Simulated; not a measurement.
Fm, configuration [Rn] 5f12 7s1 6f1 (not the ground configuration). Method: Dirac Kohn-Sham, PBE, spin-unpolarised, spherical densities, finite nucleus; open shells fill j = l - 1/2 first; Fermi nuclear charge, rms radius 5.89 fm (estimated from 0.836 A^(1/3) + 0.57 fm); computed with a radial shooting solver on a logarithmic mesh with Libxc functionals.

Radial electron density D(r) = 4 pi r^2 rho(r):

r (bohr),D(r) (e/bohr)
0.003757,130.5
0.005428,155.6
0.007842,163.5
0.01133,151.9
0.01624,141.5
0.02347,161.9
0.0339,195.5
0.04899,180.8
0.07078,163.1
0.1023,195.4
0.1478,149.7
0.2118,134.9
0.306,128.3
0.4421,58.73
0.6388,50.00
0.9229,30.34
1.333,15.12
1.911,5.565
2.762,1.299
3.99,0.3387
5.765,0.06313
8.329,0.02073
12.03,0.05512
17.25,0.07873
24.92,0.02025
36.01,0.0006050

D(r) has 5 maxima, at r = 0.00747, 0.0370, 0.105, 0.255, 16.3 bohr, and minima at 0.0160, 0.0653, 0.183, 7.81 bohr, inside which lie 2.12, 10.78, 30.26, 99.02 electrons.

Timing: the calculation behind this took 0.23 s of wall time on one thread (processor not recorded).
